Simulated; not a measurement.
Born–Oppenheimer molecular dynamics of CH$_{2}$AlNO (6 atoms, charge 0, multiplicity 1). It starts from a relaxed structure.

Theory: RKS r2SCANh/6-31G.

```
ensemble        : NVT, Langevin thermostat
time step       : 1 fs
steps asked     : 150
set temperature : 500 K
friction        : 0.005 /fs
seed            : 130211
```

First frame:

```xyz
6
Properties=species:S:1:pos:R:3
N 1.121 -0.898 -1.104
C 0.376 -0.322 -0.277
O 0.288 -0.530 1.110
Al -0.928 0.791 0.690
H 1.054 -0.621 -2.080
H -1.912 1.580 1.660
```

(1) How far do the bonds stretch over the last three quarters of this one trajectory? (Pairs bonded in most of those frames.)

Results:

(1) 
```tsv
bond	mean (Å)	spread (Å)	shortest	longest
N1–C2	1.254	0.022	1.22	1.30
N1–H5	1.017	0.013	0.99	1.05
C2–O3	1.403	0.025	1.37	1.45
C2–Al4	1.977	0.029	1.92	2.07
O3–Al4	1.863	0.022	1.83	1.91
Al4–H6	1.603	0.056	1.51	1.71
```

Mean temperature of the second half: 593 K. The mean temperature of the second half is 19 % above the set value. A run of 0.15 ps of so small a system gives no equilibrium averages. Limits of this set-up: no polarisation functions.

Time of the run: 2.6 min on 1 thread of Intel(R) Xeon(R) 6975P-C (Granite Rapids) (shared host), peak memory 0.11 GiB.
